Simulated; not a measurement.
# Which method gave which barrier?

Saddle point of C₂H₈OSi, singlet (C₂H₈OSi (C[SiH](C)O) → CH₄OSi ([CH3][SiH][O]) + CH₄; bonds formed: C2–H4; bonds broken: Si1–C2, O3–H4), PBE0-D4/def2-TZVP structure:

| atom | x (Å) | y (Å) | z (Å) |
| --- | --- | --- | --- |
| Si1 | -0.2867 | -0.3080 | -0.7837 |
| C2 | 1.0610 | 1.0858 | 0.0951 |
| O3 | 0.8847 | -1.0205 | -1.5452 |
| H4 | 1.3143 | 0.0853 | -0.7376 |
| H5 | -1.2336 | 0.5847 | -1.5104 |
| C6 | -1.1402 | -1.0414 | 0.6864 |
| H7 | 0.1910 | 1.7546 | 0.1392 |
| H8 | 1.3529 | 0.8000 | 1.1037 |
| H9 | 1.8444 | 1.6873 | -0.3736 |
| H10 | -1.7075 | -0.2944 | 1.2469 |
| H11 | -0.4314 | -1.5377 | 1.3515 |
| H12 | -1.8488 | -1.7957 | 0.3277 |

Basis: def2-TZVPP, with def2-QZVPP for the basis limit; cores frozen in the correlated methods. Extrapolation: Hartree–Fock as exp(−7.88 √X), correlation as X^−2.97. Four methods, as single points on the PBE0-D4 structures, gave these electronic barriers from the start structure: 2.567, 2.832, 2.980, 3.635 eV.

Task: The methods were, in alphabetical order, CCSD(T), HF, PBE-D4, PBE0-D4. Which gave which? (A judgement: the text doesn't fix the answer.)

Result: The calculation gives: PBE-D4 2.567; PBE0-D4 2.832; CCSD(T) 2.980; HF 3.635 eV. For comparison, CCSD(T) at an estimated basis limit (MP2 extrapolated from triple and quadruple zeta, plus CCSD(T) − MP2 in triple zeta) gives 2.958 eV.

No T1 diagnostic of these runs exceeds 0.017.

Labels in which every atom is bracketed show which atoms are joined, not bond orders.

For scale, one of the runs: CCSD(T)/def2-TZVPP, 247 basis functions, launched by `dft run in.yaml --threads 4 --pin off --events-out ev --progress --plain --max-ram 9574MiB`. The run took 110 s on 4 CPU threads of an Arm Neoverse V1 (shared host), with 5.1 GiB of host memory at its peak.
